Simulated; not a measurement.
```yaml
crystal:
  periodic: [false, false, false]
  atoms:
    - {symbol: C, position_ang: [0.066365, 1.824675, -0.935454]}
    - {symbol: S, position_ang: [-0.491614, 0.794794, -2.121060]}
    - {symbol: Si, position_ang: [-0.607271, -1.019656, -1.367028]}
    - {symbol: O, position_ang: [-0.128834, -0.796588, 0.060315]}
    - {symbol: Si, position_ang: [0.116709, -1.572678, 1.338179]}
    - {symbol: H, position_ang: [0.215392, 1.322720, -0.082047]}
    - {symbol: H, position_ang: [-0.613894, 2.546428, -0.792685]}
    - {symbol: H, position_ang: [0.926826, 2.234531, -1.244778]}
    - {symbol: H, position_ang: [1.435343, -1.459382, 1.670844]}
    - {symbol: H, position_ang: [-0.203700, -2.890298, 1.164671]}
    - {symbol: H, position_ang: [-0.654971, -1.036989, 2.327996]}
basis:
  gaussian: {orbitals: def2-SVPD}
total_charge: 1
magnetization: {spin_polarized: true, initial_magnetization: 1}
hamiltonian: {xc: {name: TPSS}}
output: {forces: true}
```

```sh
$ dft run in.yaml --threads 4 --pin off --events-out ev --progress --plain --max-ram 10444MiB
```

Shortened log:

```
Error: YAML parse error: error: line 19 column 19: hamiltonian.xc: no functional is named "TPSS"; the names, which are not case-sensitive, are SVWN5, SPW92, PBE, PBE0, PBEsol, revPBE, revPBE0, RPBE, rPW86-PBE, HSE06, wPBEh, LC-wPBE, HISS, HF, BLYP, B3LYP, B3LYP5, BHLYP, CAM-B3LYP, r2SCAN, r2SCANh, r2SCAN0, r2SCAN50, B97, wB97, wB97X, wB97X-V, B97M-V, wB97M-V, B2PLYP, B2GP-PLYP, PBE0-DH, PBE-QIDH
17 | total_charge: 1
18 | magnetization: {spin_polarized: true, initial_magnetization: 1}
19 | hamiltonian: {xc: {name: TPSS}}
20 | output: {forces: true}
```

**Question.** Something in this input is off. What?

**Answer.** The method's name isn't one that the program takes here. The input was rejected before any iteration.

HSE06 is defined as in plane-wave codes.
